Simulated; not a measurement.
Final energies of Pd(CO) in kcal/mol relative to the state "singlet", each level at its own relaxed geometry (unnamed code in def2-TZVP with def2 ECPs; correlated levels with the program's default frozen cores; open shells unrestricted; singlets unrestricted at r2SCANh, unrestricted at CAM-B3LYP, restricted at MP2). A star marks a level that ends at another structure (bonds, symmetry or shape) than MP2. These are local relaxations, not a global search.

The multiplicity alone is fixed; the levels may sit in different spatial states of the open shells.

MP2 started from a stationary point reached with r2SCANh/def2-TZVP with def2 ECPs, and so inherits that basin.

The structure taken as zero, at frozen-core MP2/def2-TZVP with def2 ECPs:

```xyz
3

Pd     0.0166    -0.0054    -1.5677
C     -0.0022     0.0007     0.2057
O     -0.0144     0.0047     1.3620
```
Charge 0, spin multiplicity 1.

```json
[
 {"state": "singlet", "ends at MP2 as": "bonds of the start (C∞v)", "r2SCANh": "0.0", "CAM-B3LYP": "0.0", "MP2": "0.0"},
 {"state": "triplet", "ends at MP2 as": "bonds of the start (Cs)", "r2SCANh": "48.5*", "CAM-B3LYP": "49.2*", "MP2": "65.6"}
]
```

* triplet, r2SCANh: same bonds (Cs); against MP2: sorted bond angles differing by up to 16°.
* triplet, CAM-B3LYP: same bonds (Cs); against MP2: C–Pd 2.03 against 1.91 Å; sorted bond angles differing by up to 14°, perhaps another electronic state.

Spin–orbit coupling is left out, which matters for heavy atoms.
